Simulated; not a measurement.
Tc XI, 33 electrons, occupied as [Ar] 3d10 4s1 4p(1/2: 2, 3/2: 2) (not the ground configuration).

All-electron calculation, Dirac Kohn-Sham, BLYP, spin-unpolarised, spherical densities, finite nucleus; Fermi nuclear charge, rms radius 4.4112 fm. Program: a radial shooting solver on a logarithmic mesh with Libxc functionals.

Energy parts (eV):
total: -115790.354
kinetic: 120315.198
electron-nucleus: -273592.152
Hartree: 40832.176
exchange-correlation: -3345.576

Orbitals (lengths in bohr, moments of r in powers of bohr):
orbital	occ.	eigenvalue (eV)	<r^4>
1s1/2	2	-21052.46	6.518e-06
2s1/2	2	-3164.911	0.001193
2p1/2	2	-2933.946	0.0007890
2p3/2	4	-2815.540	0.0008882
3s1/2	2	-701.5968	0.05913
3p1/2	2	-612.8094	0.06016
3p3/2	4	-592.7979	0.06618
3d3/2	4	-435.9003	0.06448
3d5/2	6	-432.0197	0.06644
4s1/2	1	-236.6619	1.591
4p1/2	2	-207.6676	1.964
4p3/2	2	-203.6191	2.107

The highest occupied level is 4p3/2 at -203.62 eV. The electron density at the nucleus is 1.001e+05 e/bohr^3. The density falls to 0.001 e/bohr^3 at r = 2.23 bohr.

Timing: the run behind this took 0.07 s of wall time on one thread (processor not recorded).
